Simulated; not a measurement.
Isolated molecules relaxed with PBE0-D4/def2-TZVP; ΔE leaves out vibrations. CCSD(T)/CBS adds triple-zeta CCSD(T) − MP2 to the extrapolated MP2 energy (def2 sets, frozen cores). This one scheme is used for every species. DFT in def2-TZVPP. For Br outer-core shells are correlated without core-valence functions, which leaves a few kJ/mol of doubt a bond. Scalar relativity is left out up to krypton. One conformer a species, not always the lowest.

`C[SiH](N)Br` → CH₄ + `N[Si]Br`  (silylene formation by 1,1-elimination)

| level | ΔE (kJ/mol) | difference from CCSD(T)/CBS |
| --- | --- | --- |
| LDA (SPW92) | 137.3 | 11.0 |
| revPBE-D4 | 110.7 | -15.6 |
| B2PLYP | 112.6 | -13.7 |
| r2SCAN | 130.5 | 4.2 |
| r2SCAN0 | 138.1 | 11.8 |
| RPA@PBE/def2-TZVPP | 107.1 | -19.2 |
| CCSD/def2-SVP | 103.5 | -22.8 |
| MP2/def2-TZVPP | 135.0 | 8.7 |
| HF/def2-QZVPP | 119.1 | -7.2 |
| CCSD/CBS(def2) | 126.8 | 0.5 |
| CCSD(T)/CBS | 126.3 | 0 |

(1) What do rigid-rotor, harmonic-oscillator terms from PBE0-D4/def2-TZVP frequencies (298.15 K, 1 bar) make of the CCSD(T)/CBS value? (An estimate is asked.)

Largest T1 diagnostic among the species: 0.011.

## Answers

(1) The calculation gave: ΔZPE = -2.5 kJ/mol, ΔH = +127.2 kJ/mol, ΔS = 137 J/(mol·K), ΔG = +86.3 kJ/mol.

The D4 term adds +13.0 kJ/mol with B3LYP and +7.2 kJ/mol with PBE0; it sums over pairs of atoms, weighted by their polarisabilities, and B3LYP, whose exchange is more repulsive, gets the larger term. At CCSD(T), def2-SVP lies −24.0 kJ/mol from the extrapolated value and def2-TZVPP −5.1 kJ/mol.

B3LYP here is the variant with VWN-RPA as its local correlation; programs differ in this.

CCSD(T)/CBS has its own doubt, a few kJ/mol and more with outer-core shells, so smaller differences from it don't rank the levels.

Wall-clock times of runs on species here (5 to 10 atoms): revPBE-D4/def2-TZVPP single point (3 runs), 0.25 to 1.6 s each on 2 to 4 threads; PBE0-D4/def2-TZVPP single point (3 runs), 0.25 to 2.4 s each on 2 to 4 threads; MP2/def2-QZVPP single point (2 runs), 6 to 16 s each on 4 threads; PBE0-D4/def2-TZVP vibrational analysis (3 runs), 1.7 s to 1.8 min each on 2 to 4 threads. They ran on Arm Neoverse V1 or Arm Neoverse V2 (where recorded). Some hosts were shared, and the program was a development build.
